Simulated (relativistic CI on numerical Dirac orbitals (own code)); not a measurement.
Calculated at this level of theory: Dirac-Coulomb-Breit CI, orbitals from a KLI potential per configuration, a model potential for QED, unscaled Slater integrals (own radial code, finite nucleus).

The strongest absorption lines from the ground level of an ion, among the configurations computed and to levels below about 884 eV (vacuum wavelength in Å, gf): 24.636 (0.26), 24.829 (1.5), 25.014 (4.3), 26.048 (2.6), 27.681 (1.2), 28.592 (0.29), 28.773 (0.32), 29.120 (0.57).

(1) Which ion is it?
A. Cn⁷⁴⁺
B. Sg⁶⁶⁺
C. Og⁸⁰⁺
D. Sg⁶⁸⁺

Results:

(1) D. Sg⁶⁸⁺ has 38 electrons and the ground level 4s2 4p6 4d2 3F_2; the strongest line goes to 4s2 4p6 4d 4f 3G°_3. The pattern of lines fixes the number of electrons, and along that sequence the line energies rise steadily with the charge (about as its square where n changes within one kind of shell, about linearly where n is kept but much faster in heavy ions where fine structure, which grows about as Z⁴, sets the gap, and irregularly where shells cross), which fixes Z. Configurations outside the model, such as inner-shell arrays, can give stronger lines. At this charge energies of transitions that change n are usually good to better than 1 %, and those within a shell (Δn = 0) to a few per cent.

LS names give the leading component of a level, which can be under half, so a name can repeat, a term be missing and a line seem to break the LS rules.

Time and hardware: the run behind this took 1.1 s on one thread of Arm Neoverse V2. The host was shared with other jobs.
